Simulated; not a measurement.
Reactions of CH7FSi2, SMILES `FC[SiH2][SiH3]`.

Isolated molecules relaxed with PBE0-D4/def2-TZVP; ΔE leaves out vibrations. CCSD(T)/CBS adds triple-zeta CCSD(T) − MP2 to the extrapolated MP2 energy (def2 sets, frozen cores). This one scheme is used for every species. Functionals use def2-TZVPP. B3LYP here is the variant with VWN-RPA as its local correlation; programs differ in this. Elements past krypton have def2 core potentials. For Ga, Se, Sn outer-core shells are correlated without core-valence functions, which leaves a few kJ/mol of doubt a bond. Scalar relativity is left out up to krypton. Each species was taken in one conformer, which may not be the lowest. Close contacts that the SMILES don't draw, and that count in the energies: F···B 1.84 Å in `B[SiH2][SiH2]CF`.

```csv
reaction,CCSD(T)/CBS(def2) (eV)
`FC[SiH2][SiH3]` + `C[NH][SnH3]` → `FC[SiH2][SnH3]` + `CN[SiH3]`,?
`FC[SiH2][SiH3]` + `B[SiH2]B` → `B[SiH2]CF` + `B[SiH2][SiH3]`,0.00
`FC[SiH2][SiH3]` + `[OH][Sn][Cl]` → `[SiH3][O][Sn][Cl]` + `FC[SiH3]`,?
`FC[SiH2][SiH3]` + `C#N` → `N#C[SiH2]CF` + SiH₄,-0.40
`FC[SiH2][SiH3]` + `[BH2][GaH][SiH2]C` → `B[SiH2][SiH2]CF` + `C[SiH2][GaH2]`,-0.02
`FC[SiH2][SiH3]` + `O[Si]O` → `O[Si]O[SiH3]` + `FC[SiH3]`,-0.98
`FC[SiH2][SiH3]` + `OBO` → `OBO[SiH2][SiH3]` + `CF`,-1.07
`FC[SiH2][SiH3]` + `CB(O)C=[Se]` → `CB(O)[SiH2][SiH3]` + `FCC=[Se]`,?
`FC[SiH2][SiH3]` + `NC1O[SiH2]O1` → `N[SiH2]CF` + `[SiH3]C1O[SiH2]O1`,-0.43
`FC[SiH2][SiH3]` + `C[SiH](O)O` → `C[SiH](O)O[SiH3]` + `FC[SiH3]`,-1.06
```

Q: Fill in the missing values. (Best estimate.)

A: Computed: `FC[SiH2][SiH3]` + `C[NH][SnH3]` → `FC[SiH2][SnH3]` + `CN[SiH3]`: -0.85 eV; `FC[SiH2][SiH3]` + `[OH][Sn][Cl]` → `[SiH3][O][Sn][Cl]` + `FC[SiH3]`: -1.15 eV; `FC[SiH2][SiH3]` + `CB(O)C=[Se]` → `CB(O)[SiH2][SiH3]` + `FCC=[Se]`: +0.48 eV.

Largest T1 diagnostic: 0.017, for `[OH][Sn][Cl]`.

Wall-clock times of runs on species here (3 to 14 atoms): PBE0-D4/def2-TZVPP single point (29 runs), 0.3 to 5.5 s each on 2 to 4 threads, plus one NVIDIA H100 GPU for one of the runs; PBE0-D4/def2-TZVP vibrational analysis (20 runs), 3.6 s to 3 min each on 2 to 4 threads. They ran on various AMD EPYC, Arm Neoverse and Intel Xeon processors (where recorded). Some hosts and some GPUs were shared with other jobs. The program was a development build.
